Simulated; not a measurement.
# A barrier at the coupled-cluster level

Start structure (CH10O2Si2, singlet), relaxed at PBE0-D4/def2-TZVP:

Si1  (-0.225, -0.298, -0.362)
H2  (0.980, -0.846, -1.033)
O3  (-1.367, -0.043, -1.526)
Si4  (-1.688, 0.675, -2.950)
H5  (0.059, 1.018, 0.268)
H6  (-0.836, -1.247, 0.593)
H7  (2.415, -0.341, 1.303)
O8  (1.601, -0.778, 1.562)
C9  (1.204, -0.294, 2.830)
H10  (-3.043, 0.265, -3.396)
H11  (-1.648, 2.157, -2.812)
H12  (-0.691, 0.272, -3.980)
H13  (1.004, 0.783, 2.813)
H14  (1.953, -0.510, 3.598)
H15  (0.281, -0.812, 3.091)
(Å)

The step: Si₂H₆O ([SiH3][O][SiH3]) + CH₄O ([CH3][OH]) → CH₈O₂Si₂ ([CH3][O][SiH2][O][SiH3]) + H₂; bonds formed: Si1–O8, H2–H7; bonds broken: Si1–H2, H7–O8. Program: an electronic-structure code. Basis: def2-TZVPP and def2-QZVPP. Cores are frozen in the correlated methods. Extrapolation: Hartree–Fock as exp(−7.88 √X), correlation as X^−2.97. Energies below are by CCSD(T) at an estimated basis limit (MP2 extrapolated from triple and quadruple zeta, plus CCSD(T) − MP2 in triple zeta).

Problem. What are the electronic barrier and the energy of the step, from the start structure to the end structure? (Judge from chemistry; the value comes from the calculation.)

Solution. Computed: Barrier 147.2 kJ/mol; step energy -78.5 kJ/mol (downhill); reverse barrier, their difference, 225.7 kJ/mol. Barrier and step energy count from the start structure, the reverse barrier from the end structure.

The saddle point: One imaginary mode of 1137i cm⁻¹.
```
  pair  start (Å)  saddle (Å)  end (Å)
Si1–O8       2.70        1.84     1.64
 H2–H7       2.79        1.17     0.75
Si1–H2       1.48        1.78     4.60
 H7–O8       0.96        1.10     2.55
```

Zero-point energy (harmonic, PBE0-D4): ZPE is 283.7 kJ/mol at the start and 274.2 kJ/mol at the saddle, so the barrier goes from 147.2 to 137.6 kJ/mol.

No T1 diagnostic of these runs exceeds 0.013.

Labels in which every atom is bracketed show which atoms are joined, not bond orders.

For scale, one of the runs: CCSD(T)/def2-TZVPP, 317 basis functions, launched by `dft run in.yaml --threads 8 --pin off --events-out ev --progress --plain --max-ram 19148MiB`. The run took 3.7 min on 8 CPU threads of an Arm Neoverse V2 (shared host), with 12 GiB of host memory at its peak.
